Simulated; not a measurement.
Input file:

```yaml
crystal:
  periodic: [false, false, false]
  atoms:
    - { symbol: C, position_ang: [0.759496, -0.604366, 1.659054] }
    - { symbol: C, position_ang: [0.688651, 0.081017, 0.258106] }
    - { symbol: C, position_ang: [1.773151, -0.510596, -0.696859] }
    - { symbol: Si, position_ang: [-1.040733, -0.067902, -0.539461] }
    - { symbol: "N", position_ang: [-0.858991, 0.550608, -2.229138] }
    - { symbol: P, position_ang: [-2.668269, 0.916484, 0.664833] }
    - { symbol: H, position_ang: [0.02239, -0.169309, 2.361427] }
    - { symbol: H, position_ang: [0.556626, -1.689644, 1.578875] }
    - { symbol: H, position_ang: [1.765918, -0.481613, 2.103978] }
    - { symbol: H, position_ang: [0.917593, 1.158545, 0.401525] }
    - { symbol: H, position_ang: [1.697346, -0.053838, -1.702352] }
    - { symbol: H, position_ang: [1.642908, -1.603745, -0.809172] }
    - { symbol: H, position_ang: [2.790874, -0.327569, -0.300125] }
    - { symbol: H, position_ang: [-1.38228, -1.47964, -0.682693] }
    - { symbol: H, position_ang: [-0.773749, 1.611958, -2.171277] }
    - { symbol: H, position_ang: [-1.80995, 0.443541, -2.699356] }
    - { symbol: H, position_ang: [-1.836158, 2.016789, 1.011477] }
    - { symbol: H, position_ang: [-2.28222, 0.220582, 1.843159] }
magnetization:
  spin_polarized: true
basis:
  gaussian: { orbitals: STO-3G }
hamiltonian:
  xc: pbe
neb:
  order_check: false
  images: 9
  f_tol: 0.05
  max_iterations: 14
  final_atoms:
    - { symbol: C, position_ang: [0.93333025, -0.46147513, 1.74294962] }
    - { symbol: C, position_ang: [0.61734208, -0.11383205, 0.25324951] }
    - { symbol: C, position_ang: [1.69655457, -0.78827931, -0.65613347] }
    - { symbol: Si, position_ang: [-1.20125754, -0.7163423, -0.21968319] }
    - { symbol: "N", position_ang: [-1.12164072, 0.42770103, -1.90978383] }
    - { symbol: P, position_ang: [-2.22084593, 1.1917416, 0.57505816] }
    - { symbol: H, position_ang: [0.23140841, 0.04877879, 2.43079761] }
    - { symbol: H, position_ang: [0.84703714, -1.55104244, 1.92093728] }
    - { symbol: H, position_ang: [1.96119343, -0.15758744, 2.02583738] }
    - { symbol: H, position_ang: [0.74368263, 0.98694302, 0.14447322] }
    - { symbol: H, position_ang: [1.55339083, -0.53918558, -1.72719387] }
    - { symbol: H, position_ang: [1.65281373, -1.89099951, -0.56662094] }
    - { symbol: H, position_ang: [2.72318086, -0.47103125, -0.38143422] }
    - { symbol: H, position_ang: [-0.16605759, 0.68700379, -2.28920263] }
    - { symbol: H, position_ang: [-1.58610511, 1.31989138, -1.5090724] }
    - { symbol: H, position_ang: [-1.69253608, 0.10360128, -2.74130736] }
    - { symbol: H, position_ang: [-1.609524, 1.314298, 1.84533605] }
    - { symbol: H, position_ang: [-3.39936395, 0.62111811, 1.1137941] }
  initial_path:
    images:
      - { positions_ang: [[0.759496, -0.604366, 1.659054], [0.688651, 0.081017, 0.258106], [1.773151, -0.510596, -0.696859], [-1.040733, -0.067902, -0.539461], [-0.858991, 0.550608, -2.229138], [-2.668269, 0.916484, 0.664833], [0.02239, -0.169309, 2.361427], [0.556626, -1.689644, 1.578875], [1.765918, -0.481613, 2.103978], [0.917593, 1.158545, 0.401525], [1.697346, -0.053838, -1.702352], [1.642908, -1.603745, -0.809172], [2.790874, -0.327569, -0.300125], [-1.38228, -1.47964, -0.682693], [-0.773749, 1.611958, -2.171277], [-1.80995, 0.443541, -2.699356], [-1.836158, 2.016789, 1.011477], [-2.28222, 0.220582, 1.843159]] }
      - { positions_ang: [[0.77400478, -0.61377242, 1.66468035], [0.68372407, 0.06135783, 0.25882274], [1.77076316, -0.52612705, -0.68227255], [-1.02735671, -0.09631997, -0.53389243], [-0.91196596, 0.5306696, -2.19880154], [-2.6470095, 0.92170332, 0.65490313], [0.03530296, -0.16597446, 2.36221704], [0.57518399, -1.68629078, 1.59591629], [1.77001927, -0.46701522, 2.10936299], [0.90370106, 1.14044861, 0.39519732], [1.71715127, -0.06851033, -1.67866435], [1.6558699, -1.61563559, -0.79306367], [2.77731162, -0.33733724, -0.27397052], [-1.30944689, -1.34492237, -0.88386368], [-0.83155822, 1.58090037, -2.13503568], [-1.85535815, 0.415721, -2.64728063], [-1.82193668, 2.03399685, 0.98332532], [-2.29579699, 0.24840984, 1.85442086]] }
      - { positions_ang: [[0.78851355, -0.62317884, 1.67030671], [0.67879715, 0.04169865, 0.25953948], [1.76837532, -0.5416581, -0.66768609], [-1.01398042, -0.12473794, -0.52832385], [-0.96494092, 0.5107312, -2.16846508], [-2.62575, 0.92692264, 0.64497326], [0.04821593, -0.16263992, 2.36300707], [0.59374198, -1.68293755, 1.61295758], [1.77412053, -0.45241743, 2.11474798], [0.88980913, 1.12235221, 0.38886963], [1.73695655, -0.08318267, -1.6549767], [1.66883181, -1.62752618, -0.77695534], [2.76374924, -0.34710547, -0.24781603], [-1.23661377, -1.21020473, -1.08503437], [-0.88936744, 1.54984273, -2.09879435], [-1.90076629, 0.38790099, -2.59520527], [-1.80771536, 2.0512047, 0.95517364], [-2.30937399, 0.27623768, 1.86568273]] }
      - { positions_ang: [[0.80302233, -0.63258526, 1.67593306], [0.67387022, 0.02203948, 0.26025622], [1.76598748, -0.55718915, -0.65309964], [-1.00060412, -0.1531559, -0.52275528], [-1.01791588, 0.49079281, -2.13812862], [-2.60449049, 0.93214196, 0.63504339], [0.06112889, -0.15930537, 2.36379711], [0.61229996, -1.67958433, 1.62999887], [1.7782218, -0.43781965, 2.12013297], [0.87591719, 1.10425582, 0.38254195], [1.75676182, -0.097855, -1.63128905], [1.68179371, -1.63941676, -0.76084701], [2.75018686, -0.35687371, -0.22166155], [-1.16378066, -1.0754871, -1.28620505], [-0.94717665, 1.5187851, -2.06255303], [-1.94617444, 0.36008099, -2.5431299], [-1.79349405, 2.06841255, 0.92702195], [-2.32295098, 0.30406552, 1.87694459]] }
      - { positions_ang: [[0.8175311, -0.64199168, 1.68155941], [0.6689433, 0.00238031, 0.26097296], [1.76359965, -0.57272019, -0.63851319], [-0.98722783, -0.18157387, -0.5171867], [-1.07089084, 0.47085441, -2.10779216], [-2.58323099, 0.93736128, 0.62511353], [0.07404186, -0.15597083, 2.36458715], [0.63085795, -1.67623111, 1.64704016], [1.78232307, -0.42322187, 2.12551797], [0.86202525, 1.08615943, 0.37621426], [1.77656709, -0.11252734, -1.6076014], [1.69475561, -1.65130735, -0.74473868], [2.73662449, -0.36664194, -0.19550706], [-1.09094755, -0.94076946, -1.48737574], [-1.00498587, 1.48772747, -2.0263117], [-1.99158258, 0.33226098, -2.49105453], [-1.77927273, 2.08562041, 0.89887027], [-2.33652797, 0.33189336, 1.88820645]] }
      - { positions_ang: [[0.83203988, -0.65139809, 1.68718577], [0.66401637, -0.01727886, 0.26168971], [1.76121181, -0.58825124, -0.62392673], [-0.97385154, -0.20999184, -0.51161813], [-1.1238658, 0.45091601, -2.07745569], [-2.56197149, 0.94258061, 0.61518366], [0.08695482, -0.15263629, 2.36537718], [0.64941594, -1.67287788, 1.66408144], [1.78642433, -0.40862408, 2.13090296], [0.84813332, 1.06806303, 0.36988658], [1.79637237, -0.12719967, -1.58391375], [1.70771751, -1.66319794, -0.72863035], [2.72306211, -0.37641018, -0.16935258], [-1.01811444, -0.80605183, -1.68854642], [-1.06279509, 1.45666983, -1.99007038], [-2.03699073, 0.30444098, -2.43897916], [-1.76505141, 2.10282826, 0.87071859], [-2.35010497, 0.3597212, 1.89946832]] }
      - { positions_ang: [[0.85229795, -0.6134135, 1.69833854], [0.65468151, -0.0365895, 0.26000167], [1.74828036, -0.62825686, -0.63036808], [-1.01933274, -0.31126193, -0.45323114], [-1.12342078, 0.44627301, -2.04392132], [-2.49374638, 0.9924128, 0.60715856], [0.11584554, -0.11235327, 2.37846127], [0.68894018, -1.64851079, 1.71545261], [1.82137815, -0.35841675, 2.10988984], [0.82724318, 1.05183903, 0.32480391], [1.74777606, -0.20959685, -1.61256978], [1.69673676, -1.70875825, -0.69622847], [2.72308586, -0.39533439, -0.21176891], [-0.84770307, -0.50744071, -1.80867766], [-1.16745709, 1.42931414, -1.89387078], [-1.9680998, 0.26427304, -2.4994448], [-1.73394593, 1.94512221, 1.06564208], [-2.55995676, 0.41200058, 1.74233347]] }
      - { positions_ang: [[0.87255603, -0.57542891, 1.70949131], [0.64534665, -0.05590014, 0.25831363], [1.73534891, -0.66826247, -0.63680943], [-1.06481394, -0.41253202, -0.39484415], [-1.12297577, 0.44163002, -2.01038695], [-2.42552127, 1.042245, 0.59913346], [0.14473626, -0.07207026, 2.39154535], [0.72846442, -1.6241437, 1.76682378], [1.85633197, -0.30820942, 2.08887673], [0.80635304, 1.03561503, 0.27972123], [1.69917975, -0.29199404, -1.6412258], [1.685756, -1.75431857, -0.66382659], [2.72310961, -0.41425861, -0.25418523], [-0.6772917, -0.20882958, -1.92880891], [-1.2721191, 1.40195845, -1.79767119], [-1.89920887, 0.2241051, -2.55991044], [-1.70284045, 1.78741615, 1.26056557], [-2.76980856, 0.46427996, 1.58519863]] }
      - { positions_ang: [[0.8928141, -0.53744432, 1.72064408], [0.63601179, -0.07521078, 0.25662559], [1.72241747, -0.70826808, -0.64325078], [-1.11029514, -0.51380212, -0.33645716], [-1.12253075, 0.43698702, -1.97685258], [-2.35729616, 1.0920772, 0.59110836], [0.17362698, -0.03178724, 2.40462944], [0.76798866, -1.59977662, 1.81819495], [1.89128579, -0.2580021, 2.06786361], [0.7854629, 1.01939103, 0.23463856], [1.65058344, -0.37439122, -1.66988182], [1.67477524, -1.79987888, -0.63142471], [2.72313336, -0.43318282, -0.29660156], [-0.50688033, 0.08978154, -2.04894015], [-1.3767811, 1.37460276, -1.70147159], [-1.83031794, 0.18393716, -2.62037608], [-1.67173497, 1.6297101, 1.45548906], [-2.97966036, 0.51655934, 1.42806378]] }
      - { positions_ang: [[0.91307218, -0.49945972, 1.73179685], [0.62667693, -0.09452141, 0.25493755], [1.70948602, -0.74827369, -0.64969213], [-1.15577634, -0.61507221, -0.27807018], [-1.12208573, 0.43234402, -1.94331821], [-2.28907104, 1.1419094, 0.58308326], [0.20251769, 0.00849577, 2.41771352], [0.8075129, -1.57540953, 1.86956611], [1.92623961, -0.20779477, 2.0468505], [0.76457277, 1.00316703, 0.18955589], [1.60198714, -0.4567884, -1.69853784], [1.66379449, -1.84543919, -0.59902283], [2.72315711, -0.45210703, -0.33901789], [-0.33646896, 0.38839267, -2.16907139], [-1.4814431, 1.34724707, -1.605272], [-1.76142701, 0.14376922, -2.68084172], [-1.64062948, 1.47200405, 1.65041256], [-3.18951215, 0.56883872, 1.27092894]] }
      - { positions_ang: [[0.93333025, -0.46147513, 1.74294962], [0.61734208, -0.11383205, 0.25324951], [1.69655457, -0.78827931, -0.65613347], [-1.20125754, -0.7163423, -0.21968319], [-1.12164072, 0.42770103, -1.90978383], [-2.22084593, 1.1917416, 0.57505816], [0.23140841, 0.04877879, 2.43079761], [0.84703714, -1.55104244, 1.92093728], [1.96119343, -0.15758744, 2.02583738], [0.74368263, 0.98694302, 0.14447322], [1.55339083, -0.53918558, -1.72719387], [1.65281373, -1.89099951, -0.56662094], [2.72318086, -0.47103125, -0.38143422], [-0.16605759, 0.68700379, -2.28920263], [-1.58610511, 1.31989138, -1.5090724], [-1.69253608, 0.10360128, -2.74130736], [-1.609524, 1.314298, 1.84533605], [-3.39936395, 0.62111811, 1.1137941]] }
```

Run as:

```bash
$ dft run input.yaml --threads 1 --pin off --max-ram 2048MiB --backend cpu --events-out ev --progress --plain --runs-dir out
```

Hardware: 1 thread of Arm Neoverse V2, with other jobs on the host.

Q: Roughly how long does this run take, and how much memory?

A: 13 min, with a peak of 0.14 GiB, for 14 band iterations.
